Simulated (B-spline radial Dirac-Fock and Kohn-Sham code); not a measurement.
## Energy-loss ionisation edge M4 (3d3/2) of Am

System: atomic americium, configuration [Rn] 5f7 7s2. These are calculated numbers from an atomic code on a B-spline grid; the model is the first Born approximation with generalised oscillator strengths from a Dirac-Hartree-Slater potential (longitudinal and transverse terms; continuum final states only, so no white lines or fine structure). The edge is taken at 4096.0 eV (tabulated value).

The run's input, task.json:

```json
{"items": [{
  "Z": 95,
  "q": 0,
  "cfg": [[1, 0, 2], [2, 0, 2], [2, 1, 6], [3, 0, 2], [3, 1, 6], [3, 2, 10], [4, 0, 2], [4, 1, 6], [4, 2, 10], [4, 3, 14], [5, 0, 2], [5, 1, 6], [5, 2, 10], [5, 3, 7], [6, 0, 2], [6, 1, 6], [7, 0, 2]],
  "A": 243,
  "rrms": 5.9048,
  "do": "eels",
  "beams": [[60, 5], [60, 10], [60, 50], [80, 100], [100, 5], [100, 20], [100, 100], [120, 10], [120, 20], [120, 100], [200, 10], [200, 20], [200, 100], [300, 10]],
  "edges": {"M4": 4096.0}
}]}
```

Command: `python xray2_run.py task.json out`

Edge shape dσ/dE in barn per eV:

```csv
E − edge (eV),"100 kV, 20 mrad","200 kV, 10 mrad","300 kV, 10 mrad"
1,0.0227,0.0136,0.0198
3,0.0402,0.0244,0.0357
6,0.0702,0.0429,0.0627
10,0.109,0.0667,0.0976
15,0.142,0.0873,0.128
20,0.158,0.0970,0.142
30,0.167,0.103,0.150
40,0.170,0.104,0.153
50,0.170,0.105,0.153
65,0.167,0.102,0.150
80,0.163,0.0998,0.147
100,0.159,0.0972,0.143
125,0.154,0.0940,0.139
150,0.149,0.0908,0.134
200,0.140,0.0854,0.127
250,0.132,0.0803,0.119
300,0.124,0.0757,0.113
```

For the first setting the maximum lies 50 eV above the edge, a delayed edge: the centrifugal barrier keeps slow electrons of high angular momentum away from the core. The intensity 300 eV above the edge is 73 % of the maximum.
